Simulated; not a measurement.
The numbers below are computed, except where a source is named.
Gd III, 62 electrons, occupied as [Kr] 4d10 4f7 5s2 5p5.5 5d1.5 (fractional occupations, a model configuration). Level of theory: Dirac Kohn-Sham, BLYP, spin-unpolarised, spherical densities, point nucleus; open shells fill j = l - 1/2 first (a radial shooting solver on a logarithmic mesh with Libxc functionals).

Normalised radial functions P(r) = r R(r) (large component), r in bohr:

r           5s1/2    5p1/2    5d3/2
0.00193    0.0733   0.0066   0.0000
0.002616   0.0911   0.0097   0.0000
0.003545   0.1112   0.0145   0.0001
0.004805   0.1321   0.0220   0.0002
0.00646    0.1503   0.0330   0.0005
0.008755   0.1618   0.0500   0.0010
0.01187    0.1580   0.0749   0.0022
0.01608    0.1286   0.1093   0.0048
0.02179    0.0638   0.1523   0.0101
0.0293    -0.0351   0.1963   0.0202
0.03971   -0.1562   0.2266   0.0393
0.05382   -0.2477   0.2119   0.0716
0.07294   -0.2331   0.1176   0.1184
0.09807   -0.0638  -0.0578   0.1696
0.1329     0.2135  -0.2578   0.2008
0.1801     0.3762  -0.3233   0.1651
0.2441     0.1815  -0.1148   0.0288
0.3309    -0.2964   0.2812  -0.1714
0.4448    -0.5547   0.4936  -0.3033
0.6029    -0.1908   0.2191  -0.2348
0.817      0.5548  -0.4057   0.0503
1.107      1.0110  -0.8849   0.4075
1.489      0.8926  -0.9087   0.6522
2.018      0.4749  -0.5913   0.7001
2.734      0.1518  -0.2488   0.5630
3.706      0.0266  -0.0634   0.3376
5.022      0.0021  -0.0084   0.1385
6.753      0.0001  -0.0005   0.0355
9.152      0.0000  0.0000   0.0045

5s1/2: eigenvalue -64.254 eV, 4 radial nodes at r = 0.0266, 0.106, 0.276, 0.654 bohr, <r> = 1.33 bohr, 90 % of the charge inside 1.91 bohr. 5p1/2: eigenvalue -44.789 eV, 3 radial nodes at r = 0.0899, 0.268, 0.676 bohr, <r> = 1.48 bohr, 90 % of the charge inside 2.17 bohr. 5d3/2: eigenvalue -15.895 eV, 2 radial nodes at r = 0.256, 0.782 bohr, <r> = 2.32 bohr, 90 % of the charge inside 3.58 bohr.

The calculation behind this needed 0.2 s (wall time) on one thread (processor not recorded).
